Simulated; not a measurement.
Results of a calculation; reference values are marked as such.
Problem. These are the eigenvalues of the occupied orbitals of an atom or ion with whole-number occupations (eV). Code: a radial shooting solver on a logarithmic mesh with Libxc functionals. Model: Dirac Kohn-Sham, PBEsol, spin-unpolarised, spherical densities, finite nucleus; Fermi nuclear charge, rms radius of each element as measured or else 0.836 A^(1/3) + 0.57 fm.

1s1/2: -165112.8
2s1/2: -32708.60
2p1/2: -31780.74
2p3/2: -23814.09
3s1/2: -8651.981
3p1/2: -8207.511
3p3/2: -6305.908
3d3/2: -5608.016
3d5/2: -5261.217
4s1/2: -2418.868
4p1/2: -2206.162
4p3/2: -1676.597
4d3/2: -1343.155
4d5/2: -1252.873
4f5/2: -813.7155
4f7/2: -787.8064
5s1/2: -621.1069
5p1/2: -529.4042
5p3/2: -384.7338
5d3/2: -250.8426
5d5/2: -229.8201
6s1/2: -135.5874
6p1/2: -105.4670
6p3/2: -79.0587
5f5/2: -77.2987
5f7/2: -73.5457
6d3/2: -44.7648
7p1/2: -33.6840

Which element is it, and in what charge state? The configuration may be excited. Open shells, if any, fill j = l - 1/2 first.

Solution. Z = 106, seaborgium, charge +4: Sg4+ in [Hg] 5f14 6p5 6d2 7p1. The list shows which subshells hold electrons but not how many an open one holds; the 1s level, -6067.8 hartree, gives Z - s = 110.2 by -(Z - s)^2/2, which with screening and relativity narrows Z to a few neighbours, and the depths of the outer levels then fix element, charge and occupations together.

Timing: the run behind this took 0.25 s of wall time on one thread (processor not recorded).
